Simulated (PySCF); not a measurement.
PySCF input for C6H7, SMILES [C]1=CC=CCC1, multiplicity 2, PBE0/def2-TZVP. Coordinates come from a B3LYP-D3(BJ)/def2-SVP optimisation. The isomer is the one that the SMILES or the coordinates give; other isomers of the formula were not compared. The values are those of a single conformer.

```python
import numpy as np
from pyscf import gto, scf, dft, lo
from pyscf.data import radii
from pyscf.prop.polarizability import uks as pol

mol = gto.M(
    atom='''
    C    -0.02381731   -1.41728964   -0.17441673
    C     1.19745414   -0.89554021   -0.22817234
    C     1.30234658    0.58118308   -0.20558171
    C     0.23841258    1.33806203    0.12079256
    C    -1.06974882    0.70448978    0.53607694
    C    -1.30503464   -0.66971808   -0.14167998
    H     2.10559131   -1.50043862   -0.31271948
    H     2.26471492    1.03914165   -0.45268950
    H     0.32522196    2.42771245    0.15861359
    H    -1.92131365    1.37076312    0.32475872
    H    -1.05384507    0.56665845    1.63593834
    H    -1.65772850   -0.53173802   -1.18307792
    H    -2.10031602   -1.21922083    0.38706385
    ''',
    basis='def2-TZVP',
    charge=0,
    spin=1,
    max_memory=1600,
    verbose=4,
)
mf = dft.UKS(mol, xc='pbe0').density_fit(auxbasis='def2-universal-jkfit')
mf.grids.level = 3
mf.conv_tol = 1e-10
mf.max_cycle = 100
mf.kernel()
fine, coarse = mf.grids, dft.Grids(mol).set(level=1).build(with_non0tab=True)
for _ in range(3):  # follow internal instabilities
    mf.grids = coarse
    mo, _, stable, _ = mf.stability(return_status=True, nroots=4)
    mf.grids = fine
    if stable:
        break
    mf.kernel(mf.make_rdm1(mo, mf.mo_occ))
mf.analyze()

# [left out here: the lines that compute and print the populations, bond orders and multipoles]
```

It prints:

```
[...]
pop of  0 C 4px       0.00033 | 0.00038
pop of  0 C 4py       0.00022 | 0.00009
pop of  0 C 4pz       0.00012 | 0.00018
pop of  0 C 3dxy      0.00119 | 0.00155
pop of  0 C 3dyz      0.00028 | 0.00076
pop of  0 C 3dz^2     0.00104 | 0.00055
pop of  0 C 3dxz      0.00045 | 0.00053
pop of  0 C 3dx2-y2    0.00036 | 0.00062
pop of  0 C 4dxy      0.00012 | 0.00011
pop of  0 C 4dyz      0.00003 | 0.00003
pop of  0 C 4dz^2     0.00005 | 0.00005
pop of  0 C 4dxz      0.00007 | 0.00006
pop of  0 C 4dx2-y2    0.00008 | 0.00016
pop of  0 C 4f-3      0.00030 | 0.00022
pop of  0 C 4f-2      0.00001 | 0.00001
pop of  0 C 4f-1      0.00015 | 0.00004
pop of  0 C 4f+0      0.00009 | 0.00003
pop of  0 C 4f+1      0.00020 | 0.00016
pop of  0 C 4f+2      0.00002 | 0.00006
pop of  0 C 4f+3      0.00011 | 0.00028
pop of  1 C 1s        0.99995 | 0.99995
pop of  1 C 2s        0.48573 | 0.49752
pop of  1 C 3s        0.00240 | 0.00177
pop of  1 C 4s        0.00035 | 0.00019
pop of  1 C 5s        0.00005 | 0.00004
pop of  1 C 2px       0.54112 | 0.55132
pop of  1 C 2py       0.50183 | 0.51607
pop of  1 C 2pz       0.47256 | 0.57873
pop of  1 C 3px       0.00254 | 0.00193
pop of  1 C 3py       0.00270 | 0.00202
pop of  1 C 3pz       0.00110 | 0.00200
pop of  1 C 4px       0.00049 | 0.00033
pop of  1 C 4py       0.00025 | 0.00019
pop of  1 C 4pz       0.00008 | 0.00007
pop of  1 C 3dxy      0.00050 | 0.00054
pop of  1 C 3dyz      0.00045 | 0.00037
pop of  1 C 3dz^2     0.00122 | 0.00095
pop of  1 C 3dxz      0.00040 | 0.00032
pop of  1 C 3dx2-y2    0.00122 | 0.00070
pop of  1 C 4dxy      0.00036 | 0.00030
pop of  1 C 4dyz      0.00002 | 0.00002
pop of  1 C 4dz^2     0.00005 | 0.00003
pop of  1 C 4dxz      0.00004 | 0.00005
pop of  1 C 4dx2-y2    0.00008 | 0.00004
pop of  1 C 4f-3      0.00048 | 0.00046
pop of  1 C 4f-2      0.00001 | 0.00001
pop of  1 C 4f-1      0.00021 | 0.00018
pop of  1 C 4f+0      0.00017 | 0.00017
pop of  1 C 4f+1      0.00036 | 0.00026
pop of  1 C 4f+2      0.00002 | 0.00001
pop of  1 C 4f+3      0.00009 | 0.00008
pop of  2 C 1s        0.99995 | 0.99995
pop of  2 C 2s        0.50311 | 0.48906
pop of  2 C 3s        0.00189 | 0.00176
pop of  2 C 4s        0.00020 | 0.00019
pop of  2 C 5s        0.00004 | 0.00004
pop of  2 C 2px       0.54477 | 0.54006
pop of  2 C 2py       0.52343 | 0.48081
pop of  2 C 2pz       0.53326 | 0.48923
pop of  2 C 3px       0.00200 | 0.00195
pop of  2 C 3py       0.00232 | 0.00221
pop of  2 C 3pz       0.00157 | 0.00126
pop of  2 C 4px       0.00045 | 0.00036
pop of  2 C 4py       0.00023 | 0.00022
pop of  2 C 4pz       0.00011 | 0.00010
pop of  2 C 3dxy      0.00063 | 0.00065
pop of  2 C 3dyz      0.00050 | 0.00074
pop of  2 C 3dz^2     0.00088 | 0.00089
pop of  2 C 3dxz      0.00043 | 0.00047
pop of  2 C 3dx2-y2    0.00061 | 0.00056
pop of  2 C 4dxy      0.00026 | 0.00027
pop of  2 C 4dyz      0.00002 | 0.00002
pop of  2 C 4dz^2     0.00006 | 0.00004
pop of  2 C 4dxz      0.00006 | 0.00005
pop of  2 C 4dx2-y2    0.00021 | 0.00019
pop of  2 C 4f-3      0.00040 | 0.00037
pop of  2 C 4f-2      0.00009 | 0.00009
pop of  2 C 4f-1      0.00016 | 0.00014
pop of  2 C 4f+0      0.00019 | 0.00019
pop of  2 C 4f+1      0.00017 | 0.00017
pop of  2 C 4f+2      0.00006 | 0.00006
pop of  2 C 4f+3      0.00007 | 0.00007
pop of  3 C 1s        0.99995 | 0.99995
pop of  3 C 2s        0.49754 | 0.50191
pop of  3 C 3s        0.00169 | 0.00161
pop of  3 C 4s        0.00019 | 0.00018
pop of  3 C 5s        0.00004 | 0.00004
pop of  3 C 2px       0.50004 | 0.50987
pop of  3 C 2py       0.54271 | 0.54571
pop of  3 C 2pz       0.47064 | 0.53616
pop of  3 C 3px       0.00219 | 0.00223
pop of  3 C 3py       0.00161 | 0.00155
pop of  3 C 3pz       0.00255 | 0.00326
pop of  3 C 4px       0.00024 | 0.00023
pop of  3 C 4py       0.00034 | 0.00032
pop of  3 C 4pz       0.00018 | 0.00017
pop of  3 C 3dxy      0.00080 | 0.00081
pop of  3 C 3dyz      0.00024 | 0.00024
pop of  3 C 3dz^2     0.00096 | 0.00087
pop of  3 C 3dxz      0.00050 | 0.00047
pop of  3 C 3dx2-y2    0.00037 | 0.00037
pop of  3 C 4dxy      0.00008 | 0.00008
pop of  3 C 4dyz      0.00006 | 0.00008
pop of  3 C 4dz^2     0.00004 | 0.00003
pop of  3 C 4dxz      0.00008 | 0.00008
pop of  3 C 4dx2-y2    0.00031 | 0.00029
pop of  3 C 4f-3      0.00037 | 0.00038
pop of  3 C 4f-2      0.00010 | 0.00010
pop of  3 C 4f-1      0.00020 | 0.00018
pop of  3 C 4f+0      0.00014 | 0.00013
pop of  3 C 4f+1      0.00012 | 0.00012
pop of  3 C 4f+2      0.00006 | 0.00006
pop of  3 C 4f+3      0.00004 | 0.00004
pop of  4 C 1s        0.99995 | 0.99995
pop of  4 C 2s        0.50968 | 0.50295
pop of  4 C 3s        0.00113 | 0.00109
pop of  4 C 4s        0.00037 | 0.00036
pop of  4 C 5s        0.00001 | 0.00001
pop of  4 C 2px       0.53072 | 0.52826
pop of  4 C 2py       0.52399 | 0.49030
pop of  4 C 2pz       0.55101 | 0.54299
pop of  4 C 3px       0.00135 | 0.00133
pop of  4 C 3py       0.00145 | 0.00126
pop of  4 C 3pz       0.00100 | 0.00096
pop of  4 C 4px       0.00030 | 0.00021
pop of  4 C 4py       0.00016 | 0.00012
pop of  4 C 4pz       0.00017 | 0.00016
pop of  4 C 3dxy      0.00060 | 0.00054
pop of  4 C 3dyz      0.00033 | 0.00036
pop of  4 C 3dz^2     0.00068 | 0.00069
pop of  4 C 3dxz      0.00043 | 0.00040
pop of  4 C 3dx2-y2    0.00039 | 0.00040
pop of  4 C 4dxy      0.00023 | 0.00024
pop of  4 C 4dyz      0.00006 | 0.00004
pop of  4 C 4dz^2     0.00014 | 0.00014
pop of  4 C 4dxz      0.00003 | 0.00002
pop of  4 C 4dx2-y2    0.00013 | 0.00011
pop of  4 C 4f-3      0.00029 | 0.00030
pop of  4 C 4f-2      0.00002 | 0.00002
pop of  4 C 4f-1      0.00007 | 0.00007
pop of  4 C 4f+0      0.00043 | 0.00043
pop of  4 C 4f+1      0.00003 | 0.00003
pop of  4 C 4f+2      0.00001 | 0.00001
pop of  4 C 4f+3      0.00006 | 0.00005
pop of  5 C 1s        0.99995 | 0.99995
pop of  5 C 2s        0.50251 | 0.50466
pop of  5 C 3s        0.00142 | 0.00111
pop of  5 C 4s        0.00058 | 0.00040
pop of  5 C 5s        0.00004 | 0.00002
pop of  5 C 2px       0.52806 | 0.53417
pop of  5 C 2py       0.50356 | 0.50639
pop of  5 C 2pz       0.55133 | 0.55519
pop of  5 C 3px       0.00172 | 0.00135
pop of  5 C 3py       0.00160 | 0.00113
pop of  5 C 3pz       0.00104 | 0.00096
pop of  5 C 4px       0.00036 | 0.00024
pop of  5 C 4py       0.00019 | 0.00011
pop of  5 C 4pz       0.00019 | 0.00018
pop of  5 C 3dxy      0.00063 | 0.00072
pop of  5 C 3dyz      0.00043 | 0.00037
pop of  5 C 3dz^2     0.00070 | 0.00067
pop of  5 C 3dxz      0.00053 | 0.00048
pop of  5 C 3dx2-y2    0.00079 | 0.00023
pop of  5 C 4dxy      0.00017 | 0.00018
pop of  5 C 4dyz      0.00009 | 0.00007
pop of  5 C 4dz^2     0.00009 | 0.00009
pop of  5 C 4dxz      0.00007 | 0.00006
pop of  5 C 4dx2-y2    0.00008 | 0.00008
pop of  5 C 4f-3      0.00030 | 0.00027
pop of  5 C 4f-2      0.00014 | 0.00014
pop of  5 C 4f-1      0.00004 | 0.00003
pop of  5 C 4f+0      0.00028 | 0.00026
pop of  5 C 4f+1      0.00021 | 0.00018
pop of  5 C 4f+2      0.00004 | 0.00003
pop of  5 C 4f+3      0.00003 | 0.00004
pop of  6 H 1s        0.44183 | 0.41675
pop of  6 H 2s        0.00275 | 0.00259
pop of  6 H 3s        0.00131 | 0.00127
pop of  6 H 2px       0.00027 | 0.00025
pop of  6 H 2py       0.00021 | 0.00015
pop of  6 H 2pz       0.00008 | 0.00013
pop of  7 H 1s        0.43685 | 0.43224
pop of  7 H 2s        0.00257 | 0.00257
pop of  7 H 3s        0.00124 | 0.00123
pop of  7 H 2px       0.00031 | 0.00030
pop of  7 H 2py       0.00011 | 0.00012
pop of  7 H 2pz       0.00013 | 0.00011
pop of  8 H 1s        0.43783 | 0.43292
pop of  8 H 2s        0.00249 | 0.00244
pop of  8 H 3s        0.00122 | 0.00122
pop of  8 H 2px       0.00006 | 0.00006
pop of  8 H 2py       0.00039 | 0.00039
pop of  8 H 2pz       0.00012 | 0.00016
pop of  9 H 1s        0.43973 | 0.43416
pop of  9 H 2s        0.00205 | 0.00204
pop of  9 H 3s        0.00111 | 0.00111
pop of  9 H 2px       0.00026 | 0.00023
pop of  9 H 2py       0.00016 | 0.00017
pop of  9 H 2pz       0.00005 | 0.00003
pop of  10 H 1s        0.43476 | 0.44016
pop of  10 H 2s        0.00208 | 0.00210
pop of  10 H 3s        0.00119 | 0.00120
pop of  10 H 2px       0.00005 | 0.00006
pop of  10 H 2py       0.00005 | 0.00004
pop of  10 H 2pz       0.00037 | 0.00037
pop of  11 H 1s        0.43840 | 0.43133
pop of  11 H 2s        0.00242 | 0.00221
pop of  11 H 3s        0.00123 | 0.00120
pop of  11 H 2px       0.00008 | 0.00008
pop of  11 H 2py       0.00005 | 0.00004
pop of  11 H 2pz       0.00035 | 0.00034
pop of  12 H 1s        0.43760 | 0.42539
pop of  12 H 2s        0.00226 | 0.00211
pop of  12 H 3s        0.00120 | 0.00115
pop of  12 H 2px       0.00021 | 0.00021
pop of  12 H 2py       0.00014 | 0.00013
pop of  12 H 2pz       0.00011 | 0.00009
In total            22.00000 | 21.00000
 [note: PySCF takes these on meta-Lowdin orbitals]
 ** Mulliken atomic charges   ( Nelec_alpha | Nelec_beta ) **
charge of  0C =     -0.02185  (     3.52260      2.49925 )
charge of  1C =     -0.17346  (     3.01683      3.15662 )
charge of  2C =     -0.13025  (     3.11809      3.01216 )
charge of  3C =     -0.13193  (     3.02439      3.10754 )
charge of  4C =     -0.19904  (     3.12522      3.07381 )
charge of  5C =     -0.20695  (     3.09718      3.10977 )
charge of  6H =      0.13241  (     0.44645      0.42114 )
charge of  7H =      0.12221  (     0.44122      0.43657 )
charge of  8H =      0.12070  (     0.44211      0.43719 )
charge of  9H =      0.11889  (     0.44337      0.43774 )
charge of  10H =      0.11757  (     0.43851      0.44392 )
charge of  11H =      0.12229  (     0.44253      0.43518 )
charge of  12H =      0.12941  (     0.44151      0.42907 )
Dipole moment(X, Y, Z, Debye): -0.60369,  0.90197,  0.14209
Mulliken charges [-0.0609 -0.1771 -0.1104 -0.1868 -0.1508 -0.1509  0.1296  0.1211  0.1221
  0.1179  0.1086  0.109   0.1287] spin [ 1.0249 -0.1541  0.1177 -0.092   0.0579 -0.0266  0.0322  0.0069  0.0069
  0.0073 -0.0064  0.0094  0.016 ]
lowdin charges [-0.0159 -0.1942 -0.1624 -0.1651 -0.2365 -0.2565  0.148   0.1447  0.142
  0.1432  0.1508  0.1529  0.1489] spin [ 0.8187  0.0262  0.0624 -0.0563  0.0345  0.0765  0.0144  0.0048  0.0018
  0.0045 -0.0029  0.0052  0.0103]
meta_lowdin charges [-0.0219 -0.1735 -0.1303 -0.1319 -0.199  -0.2069  0.1324  0.1222  0.1207
  0.1189  0.1176  0.1223  0.1294] spin [ 1.0233 -0.1398  0.1059 -0.0832  0.0514 -0.0126  0.0253  0.0046  0.0049
  0.0056 -0.0054  0.0073  0.0124]
bond order C1-C2: Mayer 1.918, Wiberg (Lowdin) 2.078
bond order C1-C3: Mayer 0.040, Wiberg (Lowdin) 0.263
bond order C2-C3: Mayer 1.024, Wiberg (Lowdin) 1.245
bond order C1-C4: Mayer 0.075, Wiberg (Lowdin) 0.106
bond order C2-C4: Mayer 0.019, Wiberg (Lowdin) 0.223
bond order C3-C4: Mayer 1.894, Wiberg (Lowdin) 1.973
bond order C1-C5: Mayer 0.032, Wiberg (Lowdin) 0.175
bond order C3-C5: Mayer 0.009, Wiberg (Lowdin) 0.213
bond order C4-C5: Mayer 1.014, Wiberg (Lowdin) 1.216
bond order C1-C6: Mayer 1.052, Wiberg (Lowdin) 1.329
bond order C2-C6: Mayer 0.006, Wiberg (Lowdin) 0.224
bond order C4-C6: Mayer 0.001, Wiberg (Lowdin) 0.137
bond order C5-C6: Mayer 1.001, Wiberg (Lowdin) 1.164
bond order C1-H7: Mayer 0.014, Wiberg (Lowdin) 0.117
bond order C2-H7: Mayer 0.948, Wiberg (Lowdin) 0.829
bond order C3-H8: Mayer 0.948, Wiberg (Lowdin) 0.831
bond order C4-H8: Mayer 0.005, Wiberg (Lowdin) 0.110
bond order C3-H9: Mayer 0.007, Wiberg (Lowdin) 0.112
bond order C4-H9: Mayer 0.951, Wiberg (Lowdin) 0.836
bond order C5-H10: Mayer 0.954, Wiberg (Lowdin) 0.843
bond order C5-H11: Mayer 0.927, Wiberg (Lowdin) 0.829
bond order C6-H12: Mayer 0.922, Wiberg (Lowdin) 0.825
bond order C6-H13: Mayer 0.953, Wiberg (Lowdin) 0.838
dipole / D [-0.6037  0.902   0.1421] traceless quadrupole (Buckingham) / D A [[ 5.2864 -0.2171 -1.4481]
 [-0.2171 -1.7419  0.2325]
 [-1.4481  0.2325 -3.5445]]
ESP charges [-0.1819 -0.0733 -0.2234 -0.1479 -0.0435  0.0039  0.134   0.1514  0.1154
  0.0436  0.0801  0.0833  0.0583]
Isotropic polarizability 66.563366341
Polarizability anisotropy 26.2796777351
```

The run converged.

Cost: roughly 6 core-minutes.
